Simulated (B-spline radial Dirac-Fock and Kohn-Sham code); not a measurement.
# Electron momentum distribution of Cm⁴⁺: Compton profiles

System: Cm⁴⁺, [Rn] 5f6, inside a Watson sphere of charge -4 and radius 2.7 Å (a model of the Madelung potential; inside it an electron's potential energy is raised by 21.3 eV).

The computed values come from a radial atomic solver: the impulse approximation on Dirac-Fock orbitals of the configuration average with a finite nucleus. pz is in atomic units of momentum; subshell profiles are per electron, for a selection of subshells; open shells are spread over both j values by their weights.

| pz | J total | J 2p1/2 | J 3s1/2 | J 5d3/2 | J 6p3/2 |
| --- | --- | --- | --- | --- | --- |
| 0 | 9.293 | 0.0119 | 0.0548 | 0.131 | 0.381 |
| 0.2 | 9.236 | 0.0119 | 0.0547 | 0.131 | 0.381 |
| 0.3 | 9.160 | 0.0119 | 0.0547 | 0.131 | 0.378 |
| 0.4 | 9.048 | 0.0119 | 0.0547 | 0.131 | 0.373 |
| 0.5 | 8.898 | 0.0119 | 0.0546 | 0.131 | 0.363 |
| 0.6 | 8.708 | 0.0119 | 0.0545 | 0.131 | 0.347 |
| 0.8 | 8.228 | 0.0119 | 0.0543 | 0.131 | 0.298 |
| 1 | 7.669 | 0.0119 | 0.0540 | 0.130 | 0.233 |
| 1.2 | 7.110 | 0.0119 | 0.0536 | 0.130 | 0.166 |
| 1.4 | 6.608 | 0.0119 | 0.0532 | 0.128 | 0.109 |
| 1.6 | 6.188 | 0.0119 | 0.0528 | 0.126 | 0.0677 |
| 1.8 | 5.841 | 0.0119 | 0.0522 | 0.123 | 0.0420 |
| 2 | 5.544 | 0.0119 | 0.0516 | 0.119 | 0.0285 |
| 2.5 | 4.886 | 0.0119 | 0.0500 | 0.103 | 0.0209 |
| 3 | 4.240 | 0.0119 | 0.0480 | 0.0822 | 0.0201 |
| 4 | 3.132 | 0.0119 | 0.0433 | 0.0415 | 0.0100 |
| 5 | 2.470 | 0.0119 | 0.0381 | 0.0169 | 0.00336 |
| 7 | 1.824 | 0.0119 | 0.0271 | 0.00568 | 0.00206 |
| 10 | 1.155 | 0.0118 | 0.0138 | 0.00440 | 0.000685 |
| 15 | 0.5754 | 0.0114 | 0.00495 | 0.000743 | 0.000220 |
| 20 | 0.3311 | 0.0105 | 0.00419 | 0.000400 | 0.000121 |
| 30 | 0.1349 | 0.00792 | 0.00265 | 0.000238 | 1.65e-05 |
| 40 | 0.06552 | 0.00523 | 0.000804 | 7.61e-05 | 1.45e-05 |
| 60 | 0.02173 | 0.00194 | 0.000133 | 7.31e-06 | 5.18e-06 |
| 100 | 0.005284 | 0.000297 | 9.21e-05 | < 1e-6 | < 1e-6 |

J(0) = 9.293. The 6p3/2 subshell gives the largest part, 16 %.

Mean momentum ⟨p⟩ by subshell (a.u.): 1s1/2 121, 2s1/2 43.0, 2p1/2 55.5, 2p3/2 43.5, 3s1/2 21.1, 3p1/2 25.1, 3p3/2 21.5, 3d3/2 25.8, 3d5/2 24.8, 4s1/2 11.3, 4p1/2 12.8, 4p3/2 11.3, 4d3/2 12.7, 4d5/2 12.3, 4f5/2 13.5, 4f7/2 13.3, 5s1/2 5.77, 5p1/2 6.22, 5p3/2 5.52, 5d3/2 5.64, 5d5/2 5.44, 5f5/2 4.51, 5f7/2 4.41, 6s1/2 2.52, 6p1/2 2.59, 6p3/2 2.23.
